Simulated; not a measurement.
Input (B3LYP-D3(BJ)/def2-TZVP):

Input:
```yaml
crystal:
  periodic: [false, false, false]
  atoms:
    - {symbol: Ge, position_ang: [0.03098228, -0.06540864, -1.09638089]}
    - {symbol: Br, position_ang: [-0.04937145, 0.01085509, 1.12991618]}
basis:
  gaussian:
    orbitals: def2-TZVP
hamiltonian:
  xc: b3lyp
  dispersion: d3bj
total_charge: 1
relax: {f_tol: 0.002, max_steps: 150}
```

Output:

```
WARN dft: RAYON_NUM_THREADS=1 ignored (pool sized by the plan → 1); use --threads N
Functional definition: B3LYP
integrals: 0.03 GiB planned
802 factors; their error is unknown
mean field: 0.32 GiB planned
mean field evaluation 1: about -126554.5189 eV, gradient 3.7e1 eV
mean field evaluation 2: about -126500.1673 eV, gradient 1.3e2 eV
mean field evaluation 4: about -126558.6633 eV, gradient 7.2e0 eV
mean field evaluation 8: about -126558.8237 eV, gradient 1.4e-1 eV
mean field evaluation 16: about -126559.3859 eV, gradient 2.0e-5 eV
mean field -126559.38591871 eV, -4650.9716474796 hartree, gradient 2.0e-5 eV, S^2 0.000000; 0 other end points of the search recorded, 0 dependent functions left out
the calculation of the forces begins
reference -126559.38609629 eV, -4650.9716540058 hartree; 33, 33 occupied and 63, 63 virtual orbitals, 802 factors
relax step   1: F+E_penalty+E_count = -126559.47154788 eV  Δ(F+E_penalty+E_count) = +0.000e0 eV  max|allowed force component| = 1.043e-1 eV/Å  Δτ_max = 0.0000 Å  (27 SCF iters, accepted)
these checks for a lower state are left out or cut short: starts, cluster_reference, orbital_swaps, neighbouring_geometries, increment
integrals: 0.03 GiB planned
802 factors; their error is unknown
mean field: 0.32 GiB planned
mean field -126559.38620518 eV, -4650.9716580072 hartree, gradient 1.4e-5 eV, S^2 0.000000; 0 other end points of the search recorded, 0 dependent functions left out
the calculation of the forces begins
reference -126559.38638260 eV, -4650.9716645275 hartree; 33, 33 occupied and 63, 63 virtual orbitals, 802 factors
relax step   2: F+E_penalty+E_count = -126559.47185234 eV  Δ(F+E_penalty+E_count) = -3.045e-4 eV  max|allowed force component| = 9.308e-3 eV/Å  Δτ_max = 0.0032 Å  (32 SCF iters, accepted)
these checks for a lower state are left out or cut short: starts, cluster_reference, orbital_swaps, neighbouring_geometries, increment
integrals: 0.03 GiB planned
802 factors; their error is unknown
mean field: 0.32 GiB planned
mean field evaluation 32: about -126559.3862 eV, gradient 1.4e-5 eV
mean field -126559.38620903 eV, -4650.9716581487 hartree, gradient 1.4e-5 eV, S^2 0.000000; 0 other end points of the search recorded, 0 dependent functions left out
the calculation of the forces begins
reference -126559.38638647 eV, -4650.9716646695 hartree; 33, 33 occupied and 63, 63 virtual orbitals, 802 factors
relax step   3: F+E_penalty+E_count = -126559.47185474 eV  Δ(F+E_penalty+E_count) = -2.399e-6 eV  max|allowed force component| = 3.862e-5 eV/Å  Δτ_max = 0.0003 Å  (32 SCF iters, accepted)
integrals: 0.03 GiB planned
802 factors; their error is unknown
mean field: 0.32 GiB planned
mean field -126559.38620903 eV, -4650.9716581487 hartree, gradient 1.4e-5 eV, S^2 0.000000; 1 other end points of the search recorded, 0 dependent functions left out
the calculation of the forces begins
reference -126559.38638647 eV, -4650.9716646695 hartree; 33, 33 occupied and 63, 63 virtual orbitals, 802 factors
Total energy: -126559.47203218 eV, -4650.9748120912 hartree
Atom 0 at     0.030877    -0.065309    -1.093460 Å, force    -0.000001     0.000001     0.000039 eV/Å
Atom 1 at    -0.049266     0.010755     1.126995 Å, force     0.000001    -0.000001    -0.000039 eV/Å
Dipole moment:     0.025690    -0.024383    -0.711777 e Å
```
